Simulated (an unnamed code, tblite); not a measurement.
Species of one formula, C12H24Br3MnO3 (quintet), each relaxed with PBE-D4/def2-SVP in the unnamed code.

The xTB rows come from tblite. LC-ωPBE has ω = 0.4 bohr⁻¹. Single mean-field runs in def2-SVP, def2-TZVP are fitted with def2-universal-jkfit.

Run but left out: HF/def2-SVP, MP2/def2-SVP (A: ⟨S²⟩ 6.85, where a pure state has 6.00).

A: At r2SCAN-D4/def2-TZVP, PBE0-D4/def2-SVP, PBE0-D4/def2-TZVP, LC-ωPBE/def2-TZVP the charge 0 quintet is spin-contaminated (final ⟨S²⟩ up to 6.28, 6.00 for a pure state). B: At r2SCAN-D4/def2-TZVP, PBE0-D4/def2-SVP, PBE0-D4/def2-TZVP, LC-ωPBE/def2-TZVP the charge 0 quintet is spin-contaminated (final ⟨S²⟩ up to 6.21, 6.00 for a pure state).

Other spin states weren't relaxed.

A: fac-MnBr3(THF)3 (C₁₂H₂₄Br₃MnO₃)

B: mer-MnBr3(THF)3 (C₁₂H₂₄Br₃MnO₃)

Task: Estimate their order by electronic energy at PBE0-D4/def2-TZVP, counted from the lowest.

Result: B (0.00) < A (0.37), in eV.

Task: Do the other levels pick the same lowest one?

Result: All that were run do. Energies above each level's lowest (eV):

| level | A | B |
| --- | --- | --- |
| GFN1-xTB | 0.11 | 0.00 |
| GFN2-xTB | 0.24 | 0.00 |
| PBE-D4/def2-SVP | 0.25 | 0.00 |
| PBE-D4/def2-TZVP | 0.29 | 0.00 |
| r2SCAN-D4/def2-TZVP | 0.29 | 0.00 |
| PBE0-D4/def2-SVP | 0.34 | 0.00 |
| PBE0-D4/def2-TZVP | 0.37 | 0.00 |
| LC-ωPBE/def2-TZVP | 0.45 | 0.00 |
Point groups (tolerance 0.1 Å): A not assigned, B not assigned. A and B have the same bonds, so they are conformers or stereoisomers.

Time and hardware: 16 timed runs behind this (inputs of 43 atoms), on 1 to 4 threads of AMD EPYC 7R13, plus one NVIDIA H100 GPU for 12 of the runs. Of these: LC-wPBE/def2-TZVP single point in the unnamed code (2 runs), 19 to 22 s each on one NVIDIA H100 GPU, with 4 threads. Each time covers all that its run computed. The hosts and some GPUs were shared, and the unnamed code was a development build.
